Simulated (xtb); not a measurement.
Br3Sn (SMILES [Br][Sn+]([Br])[Br]), charge +1, singlet, geometry from GFN2-xTB (such geometries of metal compounds can be far from the true shape).

The xtb input:
```
$ xtb mol.xyz --gfn 1 --chrg 1 --grad --json

# file mol.xyz
4

Sn    -0.00000000     0.00000000     0.00000000
Br    -1.99407378    -1.54743063    -0.18843106
Br    -0.04903946     2.26951936    -1.11948875
Br     2.04311323    -0.72208873     1.30791981
```

Problem. What does this run give for the total energy, HOMO-LUMO gap, partial charges in atom order?

Solution. 
- total energy = -13.731195 Ha
- HOMO-LUMO gap = 1.57 eV
- partial charges in atom order = Sn1 0.65, Br2 0.12, Br3 0.12, Br4 0.12
